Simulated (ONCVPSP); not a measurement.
## Logarithmic derivatives: P, ONCV

```json
{
 "Element": "phosphorus",
 "Generator": "ONCVPSP 4.0.1",
 "Type": "optimised norm-conserving Vanderbilt (ONCV)",
 "Functional": "PBE",
 "Relativity": "non-relativistic",
 "Frozen core": "[Ne]",
 "Valence charge": "5",
 "Reference configuration": "3s2 3p3",
 "Partial waves": "3s: rc 1.60 bohr, ncon 4, nbas 7, qcut 5.3 1/bohr, 2 projectors, debl 2.1 Ha; 3p: rc 1.25 bohr, ncon 4, nbas 7, qcut 7.2 1/bohr, 2 projectors, debl 2.1 Ha; d scattering state at 0.37 Ha: rc 1.50 bohr, ncon 3, nbas 8, qcut 7.2 1/bohr, 2 projectors, debl 2.3 Ha",
 "Local potential": "polynomial inside 0.80 bohr (lpopt 3, dvloc0 2 Ha)",
 "Core correction": "Teter function, fcfact 4.5, rcfact 1.05"
}
```

The phase is arctan(r·R′/R) of the radial function R(r), unwrapped; energies in Ha, scanned from -2 to 5 Ha. A pole is an energy at which the radial function vanishes at the test radius. The pseudo phase is shifted by a multiple of π to meet the all-electron one at the reference energy, and phase errors are pseudo minus all-electron; the curves can meet again beyond the range given. Levels narrower than the energy grid can be missing from the lists of poles.

**Question.** For each channel, where are the poles, and over which energies does the pseudopotential scatter like the atom?

**Answer.**

```csv
channel,radius (bohr),reference energy (Ha),"poles, all-electron","poles, pseudo",unbroken range about the reference energy with phases within 0.05 rad,phase error 1 Ha above the reference energy (rad)
s,1.62,-0.51,2.08,"2.08, 4.50",below 3.8,-0.000
p,1.27,-0.20,none,none,the whole range,+0.001
d,1.53,0.37,3.01,3.01,the whole range,-0.000
```

Note: ghosts flagged at negative energy: p at -82.7 eV; GHOST(+) flagged for s at 121.0 eV. A true bound ghost makes a file unfit for plane-wave use.

Phases in the s channel:

```tsv
E (Ha)	all-electron	pseudo
-1.98	0.808	0.805
-1.80	0.701	0.699
-1.62	0.562	0.560
-1.44	0.383	0.381
-1.26	0.158	0.157
-1.08	-0.102	-0.102
-0.90	-0.368	-0.368
-0.72	-0.607	-0.607
-0.54	-0.802	-0.802
-0.36	-0.954	-0.954
-0.18	-1.072	-1.072
0.00	-1.163	-1.163
0.18	-1.235	-1.236
0.36	-1.294	-1.294
0.54	-1.342	-1.342
0.72	-1.383	-1.383
0.90	-1.418	-1.418
1.08	-1.448	-1.448
1.26	-1.475	-1.475
1.44	-1.499	-1.499
1.62	-1.521	-1.521
1.80	-1.542	-1.542
1.98	-1.561	-1.561
2.16	-1.579	-1.579
2.34	-1.597	-1.597
2.52	-1.614	-1.615
2.70	-1.631	-1.632
2.88	-1.648	-1.651
3.06	-1.665	-1.670
3.24	-1.683	-1.691
3.42	-1.703	-1.715
3.60	-1.723	-1.744
3.78	-1.745	-1.785
3.96	-1.770	-1.854
4.14	-1.797	-2.057
4.32	-1.829	-4.102
4.50	-1.866	-4.710
4.68	-1.910	-4.822
4.86	-1.965	-4.885
```

Time and hardware: the ONCVPSP run behind this needed 4.5 s of wall time on one thread (processor not recorded).
